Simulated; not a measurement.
```yaml
crystal:
  periodic: [false, false, false]
  atoms:
    - {symbol: As, position_ang: [1.176418, -0.272972, 2.386174]}
    - {symbol: As, position_ang: [0.618028, 0.618091, -1.038113]}
    - {symbol: As, position_ang: [-1.219117, -2.206673, -2.091121]}
    - {symbol: As, position_ang: [-1.980029, 1.737645, 1.159091]}
    - {symbol: Te, position_ang: [-0.985850, -0.977123, 0.482669]}
    - {symbol: Te, position_ang: [0.301176, -3.477673, -0.423743]}
    - {symbol: Te, position_ang: [0.434311, -0.681468, -3.363415]}
    - {symbol: Te, position_ang: [2.723605, 0.708121, 0.589805]}
    - {symbol: Te, position_ang: [-0.717947, 2.833924, -0.873259]}
    - {symbol: Te, position_ang: [-0.350605, 1.718128, 3.171922]}
basis:
  gaussian: {orbitals: def2-TZVP, initial_orbitals: start.molden}
hamiltonian: {xc: pbe0, dispersion: d4}
scf: {omitted_lower_state_checks: [starts]}
output: {orbitals: {seedname: orbitals}}
```

The file start.molden holds the orbitals of an earlier run on this structure, at another level or in another basis.

```sh
$ dft run in.yaml --threads 4 --pin off --events-out ev --progress --plain --max-ram 6963MiB
```

Problem. Does this run fit into the memory that it is given?

Solution. No. It has 492 basis functions, and the program plans for 9 GiB where 7 GiB are given.

The PBE0-D4/def2-TZVP single point behind this (10 atoms in its input) lasted 21 s of wall time on 4 threads of Arm Neoverse V1. The host was shared with other jobs. The program was a development build.
